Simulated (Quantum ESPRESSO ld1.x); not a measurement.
The numbers below are computed, except where a source is named.
Bk3+, configuration [Rn] 5f8 (the NIST ground configuration).

Level of theory: Dirac Kohn-Sham, OLYP, spin-unpolarised, spherical densities, point nucleus; open shells are shared between the two j in proportion to 2j + 1 (ld1.x of Quantum ESPRESSO 7.5).

Energy parts (eV):
total: -877232
kinetic: 1112497
electron-nucleus: -2297110
Hartree: 322042
exchange-correlation: -14660

Orbitals (lengths in bohr, moments of r in powers of bohr; <r^-3> diverges for s and p1/2):
orbital     occ.  eigenvalue (eV)  <r^-3>  small-component weight
1s1/2          2          -132027       -                1.45e-01
2s1/2          2         -25197.5       -                3.45e-02
2p1/2          2         -24327.4       -                3.46e-02
2p3/2          4         -19326.3   42900                2.86e-02
3s1/2          2         -6490.08       -                1.19e-02
3p1/2          2         -6096.98       -                1.19e-02
3p3/2          4         -4928.10   10890                1.01e-02
3d3/2          4         -4324.09    1951                9.99e-03
3d5/2          6         -4094.52    1453                9.56e-03
4s1/2          2         -1725.29       -                4.42e-03
4p1/2          2         -1545.93       -                4.32e-03
4p3/2          4         -1232.75    2963                3.63e-03
4d3/2          4         -952.940   504.1                3.41e-03
4d5/2          6         -896.477   364.5                3.25e-03
4f5/2          6         -527.543   93.09                2.91e-03
4f7/2          8         -512.158   86.48                2.85e-03
5s1/2          2         -413.842       -                1.50e-03
5p1/2          2         -341.493       -                1.40e-03
5p3/2          4         -262.482   743.6                1.15e-03
5d3/2          4         -157.457   107.4                9.37e-04
5d5/2          6         -145.670   76.28                8.82e-04
5f5/2    3.42857         -32.6846   10.17                4.61e-04
5f7/2    4.57143         -31.0894   9.179                4.40e-04
6s1/2          2         -82.2540       -                3.71e-04
6p1/2          2         -60.6065       -                3.01e-04
6p3/2          4         -47.4328   118.1                2.23e-04

The highest occupied level is 5f7/2 at -31.089 eV. The density falls to 0.001 e/bohr^3 at r = 3.43 bohr.

The run behind this took 2.1 s on one thread (processor not recorded).
